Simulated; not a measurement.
Total energies of C4H12AlP, a doped cluster cut from the lattice of diamond (Al and P 2.5 A apart) from the program at PBE-D4/def2-TZVPD, gas phase (1 Eh = 27.2114 eV = 2625.5 kJ/mol). The reference geometry is relaxed at PBE-D4/def2-SVP.

```xyz
18

Al   -0.0781    1.3937    1.2824
C     1.3704   -0.9257    0.0127
P    -0.8298    0.1849   -1.4007
C    -1.6724    0.8912   -0.0368
C     0.2097   -1.2533   -0.9473
C     0.9204   -0.3678    1.3709
H    -0.7555    1.9137    2.6559
H     0.7623    2.4723    0.3833
H     1.9584   -1.8693    0.1057
H     2.0492   -0.2034   -0.4944
H    -1.5776   -0.2683   -2.5464
H     0.0295    1.1597   -1.9827
H    -2.3371    0.1328    0.4244
H    -2.2486    1.7860   -0.3455
H    -0.4913   -1.9864   -0.4888
H     0.5623   -1.6957   -1.9033
H     0.3078   -1.1354    1.9005
H     1.8204   -0.2286    2.0101
```

```
                 state   geometry  energy (Eh)
      charge 0 singlet  reference   -742.95910
     charge -1 doublet  reference   -742.94590
free Al atom (doublet)          –   -242.22767
 free C atom (triplet)          –    -37.79605
 free P atom (quartet)          –   -341.10318
 free H atom (doublet)          –     -0.49962
```

(1) Work out the vertical electron affinity, to the doublet.

(2) What is the binding energy per atom against free atoms?

(1) E(charge 0 singlet) − E(charge -1 doublet) = -742.95910 − (-742.94590) = -0.01320 Eh = -0.36 eV; negative, so the extra electron isn't bound.

(2) Atoms: 1 × (-242.22767) + 4 × (-37.79605) + 1 × (-341.10318) + 12 × (-0.49962) = -740.51049 Eh. Binding: -740.51049 − (-742.95910) = 2.44861 Eh = 66.63 eV, or 3.70 eV for each of 18 atoms (no zero-point energy, no counterpoise term).

At PBE-D4/def2-TZVPD the highest occupied level of the charge -1 doublet lies above zero (up to 2.03 eV). By energy differences it is unbound by 0.36 eV (vertical, against the charge 0 singlet, at PBE-D4/def2-TZVPD) and held by the finite basis.

Run times: of two timed runs behind this (PBE-D4/def2-TZVPD single point; inputs of 18 atoms), the shorter took 5.5 s of wall time and the longer 14 s, on 4 threads of Arm Neoverse V2. Launch command: `dft run in.yaml --threads 4 --pin off --events-out ev --progress --plain --max-ram 4787MiB`. The hosts were shared, so the times are rough. The program was a development build.
